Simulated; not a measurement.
Results of a calculation; reference values are marked as such.
All-electron atom: Ac I in [Rn] 7s2 7p1 (not the ground configuration). Code: a radial shooting solver on a logarithmic mesh with Libxc functionals. Model: Dirac Kohn-Sham, PBEsol, spin-unpolarised, spherical densities, finite nucleus; open shells are shared between the two j in proportion to 2j + 1; Fermi nuclear charge, rms radius 5.6697 fm.

Spin-orbit splittings of the eigenvalues, e(l+1/2) - e(l-1/2), with zeta = 2 splitting/(2l+1) and mean radii in bohr:

| shell | occ. | splitting (eV) | zeta (eV) | <r> j=l-1/2 | <r> j=l+1/2 |
|---|---|---|---|---|---|
| 2p | 6 | 3248 | 2165 | 0.04833 | 0.05815 |
| 3p | 6 | 741.5 | 494.3 | 0.1455 | 0.1633 |
| 3d | 10 | 153.1 | 61.22 | 0.1411 | 0.1463 |
| 4p | 6 | 190.0 | 126.7 | 0.3366 | 0.3725 |
| 4d | 10 | 35.24 | 14.10 | 0.3711 | 0.3820 |
| 4f | 14 | 8.877 | 2.536 | 0.3761 | 0.3817 |
| 5p | 6 | 42.73 | 28.49 | 0.7478 | 0.8282 |
| 5d | 10 | 6.182 | 2.473 | 0.9451 | 0.9748 |
| 6p | 6 | 6.847 | 4.565 | 1.798 | 2.029 |
| 7p | 1 | 0.6313 | 0.4209 | 5.242 | 5.936 |

The run behind this took 0.2 s of wall time on one thread (processor not recorded).
